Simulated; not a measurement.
Program: an electronic-structure code. Geometries: PBE0-D4/def2-TZVP. ΔE: electronic, gas phase. CCSD(T)/CBS is the MP2 limit (def2-TZVPP, def2-QZVPP) plus CCSD(T) − MP2 in def2-TZVPP, frozen cores. DFT in def2-TZVPP. B3LYP here is the variant with VWN-RPA as its local correlation; programs differ in this. Each species was taken in one conformer, which may not be the lowest.

`N[SiH](N)N` + `FC1([SiH3])C=C1` → `N[SiH](N)[SiH3]` + `NC1(F)C=C1`  (formal exchange of groups at the Si–N bond)

(1) Is it downhill or uphill in electronic energy at CCSD(T)/CBS, and by how much? (An estimate is asked.)

(2) What do these levels give: PBE0-D4, B3LYP-D4, ωB97X-V, PBE, HF/def2-TZVPP, CCSD/def2-TZVPP? (Estimate.)

Largest T1 diagnostic among the species: 0.012.

Results:

(1) Computed: Uphill: ΔE = +112.1 kJ/mol.

(2) The calculation gave: PBE0-D4 90.9, B3LYP-D4 104.8, ωB97X-V 101.1, PBE 85.9, HF/def2-TZVPP 114.1, CCSD/def2-TZVPP 108.6 kJ/mol.

From PBE to PBE0 (25 % exact exchange), in def2-TZVPP and without D4, ΔE moves by +4.9 kJ/mol.

Wall times of runs on species here (9 to 12 atoms): PBE0-D4/def2-TZVPP single point (4 runs), 2.2 to 5.5 s each; PBE0-D4/def2-TZVP vibrational analysis (3 runs), 89 s to 2.5 min each. They ran on 2 to 4 threads of Arm Neoverse V1 (where recorded). Some hosts were shared, so the times are rough. The program was a development build.
